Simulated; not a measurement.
Final energies of SnCl2 in kcal/mol relative to the state "singlet", each level at its own relaxed geometry (unnamed code in def2-TZVP with def2 ECPs; open shells unrestricted; singlets unrestricted at PBE, unrestricted at r2SCAN, unrestricted at B3LYP (VWN5), unrestricted at PBE0). Multiplicity 5 is not shown (unconverged, doubtful, dissociated or too high). A few starts can't show that the lowest structure is among them.

The multiplicity alone is fixed; the levels may sit in different spatial states of the open shells.

The structure taken as zero, at PBE0/def2-TZVP with def2 ECPs:

```xyz
3

Sn     0.0190    -0.0030     1.0274
Cl     1.1471     1.3699    -0.5311
Cl    -1.1662    -1.3670    -0.4963
```
Charge 0, spin multiplicity 1.

```tsv
state	ends at PBE0 as	PBE	r2SCAN	B3LYP (VWN5)	PBE0
singlet	bonds of the start, bent, 99° (C2v)	0.0	0.0	0.0	0.0
triplet	bonds of the start, bent, 119° (C2v)	64.0	61.4	65.7	[?]
```

Q: Estimate the withheld PBE0 energies.

A: 
- triplet, PBE0: 62.5

Spin–orbit coupling is left out, which matters for heavy atoms.
